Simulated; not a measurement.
`OC[SiH]1CO1`. Total charge 0; spin multiplicity 1.

```xyz
11

O    -0.719   -1.230    1.773
C    -0.934   -0.008    1.073
Si    0.602    0.465    0.100
C     0.751    0.129   -1.669
O     0.442    1.493   -1.196
H    -0.638   -1.940    1.130
H    -1.813   -0.051    0.418
H    -1.148    0.746    1.835
H     1.801    0.636    0.951
H    -0.061   -0.308   -2.248
H     1.718    0.067   -2.166
```

Problem. What are the harmonic wavenumbers in cm⁻¹ at PBE0-D4/def2-TZVP (finite differences of forces, unscaled)? (An estimate is asked.)

Solution. Computed: 54, 138, 205, 298, 327, 585, 628, 698, 752, 775, 819, 861, 1033, 1062, 1117, 1132, 1146, 1288, 1381, 1456, 1465, 2252, 3028, 3093, 3098, 3173, 3860.

Problem. Is this a minimum?

Solution. Yes, all 27 modes are real.

Problem. Give the ideal-gas thermochemistry at 298.15 K and 1 bar (rigid rotor, harmonic oscillator; point group C1, symmetry number 1).

Solution. Zero-point energy 213.7 kJ/mol; H(298) − E = 233.5 kJ/mol; entropy 336.1 J/(mol·K), of which translation 165.0, rotation 109.7, vibration 61.4; G(298) − E = 133.2 kJ/mol. Modes under 100 cm⁻¹ are hindered rotations or soft bends, so the harmonic entropy is rough.

Wall-clock times of runs on this molecule (11 atoms): PBE0-D4/def2-TZVP relaxation, 40 s; PBE0-D4/def2-TZVP vibrational analysis, 2.4 min. They ran on 4 threads of Arm Neoverse V1. The hosts were shared with other jobs. The program was a development build.
